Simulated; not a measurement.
Tl+, configuration [Xe] 4f14 5d8 6s2 7s2 (not the ground configuration).

Calculated with a radial shooting solver on a logarithmic mesh with Libxc functionals: Dirac Kohn-Sham, PBEsol, spin-unpolarised, spherical densities, point nucleus; open shells fill j = l - 1/2 first.

Energy parts (eV):
total: -551884.90
kinetic: 639758.42
electron-nucleus: -1393037.81
Hartree: 211607.01
exchange-correlation: -10212.53

Orbitals (lengths in bohr, moments of r in powers of bohr; r(max) is where P^2 peaks):
\begin{tabular}{lrrrr}
orbital & occ. & eigenvalue (eV) & r(max) & <1/r> \\ \hline
1s1/2 & 2 & -85487.22 & 0.01003 & 99.52 \\
2s1/2 & 2 & -15229.90 & 0.05835 & 24.55 \\
2p1/2 & 2 & -14619.15 & 0.04279 & 24.49 \\
2p3/2 & 4 & -12554.28 & 0.05040 & 19.69 \\
3s1/2 & 2 & -3654.635 & 0.1642 & 9.003 \\
3p1/2 & 2 & -3379.630 & 0.1531 & 8.911 \\
3p3/2 & 4 & -2920.593 & 0.1685 & 7.656 \\
3d3/2 & 4 & -2467.452 & 0.1309 & 7.557 \\
3d5/2 & 6 & -2369.410 & 0.1351 & 7.275 \\
4s1/2 & 2 & -835.6290 & 0.3694 & 3.819 \\
4p1/2 & 2 & -717.2625 & 0.3672 & 3.709 \\
4p3/2 & 4 & -605.5484 & 0.3986 & 3.273 \\
4d3/2 & 4 & -412.5679 & 0.3903 & 3.075 \\
4d5/2 & 6 & -391.7271 & 0.3999 & 2.976 \\
5s1/2 & 2 & -156.2489 & 0.8075 & 1.580 \\
4f5/2 & 6 & -142.4808 & 0.3555 & 2.626 \\
4f7/2 & 8 & -137.8754 & 0.3600 & 2.588 \\
5p1/2 & 2 & -116.2419 & 0.8479 & 1.459 \\
5p3/2 & 4 & -95.5321 & 0.9246 & 1.301 \\
5d3/2 & 4 & -40.0693 & 1.077 & 1.026 \\
5d5/2 & 4 & -37.5762 & 1.109 & 0.9908 \\
6s1/2 & 2 & -26.6047 & 1.907 & 0.6072 \\
7s1/2 & 2 & -7.2964 & 4.702 & 0.2495 \\
\end{tabular}

The highest occupied level is 7s1/2 at -7.296 eV. The density falls to 0.001 e/bohr^3 at r = 5.83 bohr. Summed over all electrons, <r^2> = 98.00 bohr^2, which gives a Langevin (diamagnetic) susceptibility term of -77.6 x 10^-6 cm^3/mol.

The run behind this took 0.18 s on one thread (processor not recorded).
